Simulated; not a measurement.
Values are calculated unless marked as measured or tabulated.
Problem. Coulomb parameter of the 4d shell of the zirconium ion Zr+ in the model configuration [Kr] 4d2 5s1, as a second difference U = [E(n + 0.5) + E(n - 0.5) - 2 E(n)] / (0.5)^2 with all orbitals relaxed. "Bare": the charge of the atom changes with n. "Screened": the 5s shell takes up the change at fixed total charge, which measures U(4d,4d) + U(5s,5s) - 2 U(4d,5s). Level of theory: scalar-relativistic Kohn-Sham, PBEsol, spin-unpolarised, spherical densities, finite nucleus; Fermi nuclear charge, rms radius 4.2694 fm (a radial shooting solver on a logarithmic mesh with Libxc functionals). Estimate both.

Solution. U(bare) = 8.841 eV, U(screened by 5s) = 0.886 eV, against the Slater integral F0(4d,4d) = 11.618 eV with frozen orbitals.

Cost: 5 timed runs behind this needed 0.13 to 0.14 s of wall time each (median 0.14 s), on one thread (processor not recorded).
